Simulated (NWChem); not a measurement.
Species: BH$_{3}$OCl$_{2}$; SMILES of its parts ClBCl.O

```xyz
7

B      0.1853     0.5993     0.0000
H      0.3406     1.7989     0.0000
Cl    -0.5231    -0.0943     1.5497
Cl    -0.5231    -0.0943    -1.5497
O      1.7168    -0.0760     0.0000
H      1.6733    -0.6697     0.7887
H      1.6733    -0.6697    -0.7887
```
Atoms are numbered in this order, from 1.

All runs: NWChem. Geometry: optimised at PBE-D3(BJ)/def2-SVP. Vzz is the largest principal value of the second derivative of the potential at the nucleus (NWChem prints the opposite sign); η is the asymmetry. Non-relativistic.

**Question.** Estimate the computed values for Hartree-Fock/cc-pVTZ. Quantities: Vzz B1 (a.u.); η B1; Vzz Cl4 (a.u.); η Cl4; Vzz O5 (a.u.); η O5.

**Answer.** 
```json
{
  "Vzz B1 (a.u.)": "-0.279",
  "η B1": "0.80",
  "Vzz Cl4 (a.u.)": "2.085",
  "η Cl4": "0.20",
  "Vzz O5 (a.u.)": "-1.426",
  "η O5": "0.58"
}
```
